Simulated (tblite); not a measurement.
C5H10N2SeSi.
Bonds: C1–C2, C2–C3, C2–C4, C4–N5 (aromatic), N5–Se6 (aromatic), Se6–N7 (aromatic), N7–C8 (aromatic), C8–Si9, C4–C8 (aromatic). Hydrogens: H10, H11, H12 on C1; H13 on C2; H14, H15, H16 on C3; H17, H18, H19 on Si9.

Computed with GFN2-xTB (tblite), gas phase: L-BFGS steps from a force-field or distance-geometry start until the largest atomic force falls under 0.01 eV/Å.

Geometry at step 11:
```
atom  x, y, z in Å
C1     -1.3941   -0.4374   -1.1629
C2     -0.7790   -0.2436    0.2454
C3     -1.8728    0.0311    1.2819
C4      0.2403    0.8608    0.2459
N5     -0.0632    2.0999    0.5373
Se6     1.3880    3.1021    0.5061
N7      2.3818    1.6995    0.0753
C8      1.6287    0.6331   -0.0184
Si9     2.3470   -1.0430   -0.4962
H10    -2.4768   -0.3971   -1.0793
H11    -1.0737    0.3466   -1.8503
H12    -1.1207   -1.4036   -1.5858
H13    -0.2219   -1.1513    0.5248
H14    -2.5486   -0.8193    1.3215
H15    -1.4463    0.1901    2.2714
H16    -2.4309    0.9233    1.0054
H17     1.3639   -1.6525   -1.3961
H18     2.4373   -1.8513    0.7235
H19     3.6310   -0.8780   -1.1569
```

Problem. Give the atomic forces at this geometry.

Solution. 
```csv
atom,Fx (eV/Å),Fy (eV/Å),Fz (eV/Å)
C1,0.035,0.042,0.159
C2,0.108,0.122,-0.002
C3,0.081,-0.039,-0.095
C4,0.018,-0.018,0.082
N5,-0.126,-0.076,-0.018
Se6,-0.007,0.026,-0.006
N7,0.012,-0.123,-0.070
C8,-0.014,-0.015,-0.057
Si9,-0.048,0.066,0.042
H10,-0.004,0.007,-0.114
H11,-0.027,-0.090,0.101
H12,0.010,0.125,0.034
H13,-0.234,0.063,0.013
H14,-0.055,0.013,0.053
H15,0.017,-0.031,-0.075
H16,0.043,-0.036,0.012
H17,0.079,-0.055,-0.072
H18,0.048,-0.001,0.007
H19,0.064,0.021,0.006
```

The largest, 0.24 eV/Å, acts on H13; the rms over all components is 0.070 eV/Å. The forces sum to zero within rounding, as they must for an isolated molecule in no field.

Problem. Give the force on H13 in Eh/bohr and in nN.

Solution. 0.243 eV/Å ÷ 51.422 = 0.00472 Eh/bohr, and 0.243 eV/Å × 1.602 = 0.39 nN.

Problem. How far is this geometry from the end of the optimisation?

Solution. 0.160 eV above it, and 0.426 Å rms away after alignment. The bonds farthest from their final lengths, with half the difference of the two atoms' forces along the bond (positive lengthens):

| bond | now (Å) | final (Å) | force along bond (eV/Å) |
| --- | --- | --- | --- |
| C1–C2 | 1.549 | 1.532 | -0.05 |
| C2–C4 | 1.503 | 1.497 | -0.08 |
| C2–H13 | 1.101 | 1.096 | -0.06 |
| C2–C3 | 1.532 | 1.527 | -0.04 |
| C1–H11 | 1.091 | 1.088 | -0.04 |
| Si9–H19 | 1.453 | 1.456 | +0.06 |

The angle farthest from its final value is C4–C8–Si9, 123.9° against 127.4°.

What follows is the cost of the whole relaxation. Time: 1.3 s. Hardware: one thread, Arm Neoverse V1 (aarch64), shared host with 32 logical CPUs at a one-minute load of 14.
